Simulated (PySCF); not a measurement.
Structure problem from calculated spectra and properties.

Formula: C2H12Si3.

| Quantity | Value |
| --- | --- |
| NMR, other nuclei | isotropic shieldings of nuclei other than C and H, by class: 414 (2 Si), 420 (1 Si) ppm [GIAO PBE0/pcSseg-1] |
| 13C NMR | chemical shifts (computed TMS as zero) by class: 9.9 (1 C), -0.6 (1 C) ppm [GIAO PBE0/pcSseg-1] |
| 1H NMR | chemical shifts (computed TMS as zero) by class: 3.96 (6 H), 3.94 (3 H), 0.99 (2 H), 0.24 (1 H) ppm [GIAO PBE0/pcSseg-1] |
| UV, strongest line | among the 6 lowest singlet transitions: S5 at 7.71 eV (161 nm, f = 0.126) [TDDFT PBE0/def2-SVPD] |
| UV, first state | lowest singlet excitation: 6.76 eV (183 nm, f = 0.009) [TDDFT PBE0/def2-SVPD] |
| Rotational structure | rotational constants A, B, C: 2.918, 1.344, 0.981 GHz [GFN2-xTB] |
| Polarisability | 107.4 au [PBE0/def2-SVPD] |
| Triplet | lowest triplet excitation (Tamm–Dancoff): 6.42 eV [TDA PBE0/def2-SVPD] |
| Dipole | 0.40 D [PBE0/def2-SVPD] |

The electronic properties come from PySCF, for the isolated species, density fitting. Levels stand in brackets. Isolated species at its GFN2-xTB geometry (one conformer only). Each NMR value is the plain mean over a class of atoms that symmetry, rotation or inversion makes alike.

Task: Propose a structure and show how it fits.

Result: Numbering: `[SiH3:1][CH2:2][CH:3]([SiH3:4])[SiH3:5]`. Its formula, C2H12Si3, gives 0 degrees of unsaturation, so no ring and no π bond. 2 carbons fall into 2 classes; from least to most shielded: sp3 carbon bound to silicon [C2] (9.9 ppm), sp3 carbon bound to silicon [C3] (-0.6 ppm). Hydrogen classes from least to most shielded: 6 H on 2 SiH3 silicons, Si4/Si5 (3.96 ppm, a mean of values up to 0.6 ppm apart in this geometry), 3 H on an SiH3 silicon, Si1 (3.94 ppm), 2 H on an sp3 carbon bound to silicon, C2 (0.99 ppm), 1 H on an sp3 carbon bound to silicon, C3 (0.24 ppm). The other shieldings belong to: 414 ppm, SiH3 silicon [Si4/Si5]; 420 ppm, SiH3 silicon [Si1]. The optimised geometry has point group C1 and is an asymmetric top. Structure: `[SiH3]CC([SiH3])[SiH3]`. Computed isomers that give other values at the same levels: `[SiH3]C[SiH2]C[SiH3]` (13C chemical shifts (computed TMS as zero) by class: -11.4 (2 C) ppm); `CC([SiH3])([SiH3])[SiH3]` (13C chemical shifts (computed TMS as zero) by class: 20.1 (1 C), -11.5 (1 C) ppm). The assignments are read from this structure; whether some other isomer fits the data as well wasn't checked.

The values belong to the conformer `[SiH3:1][CH2:2][CH:3]([SiH3:4])[SiH3:5]`: Si1–C2–C3–Si4 72°.

Wall time of the runs with 17 atoms in the input: TDDFT PBE0/def2-SVPD, 27 s; PBE0/pcSseg-1 NMR shielding (3 runs), 20 to 50 s each. They ran on one thread of Arm Neoverse N1 or Arm Neoverse V1. The times give a sense of scale, and aren't a controlled comparison. The hosts were shared, so the times are rough.
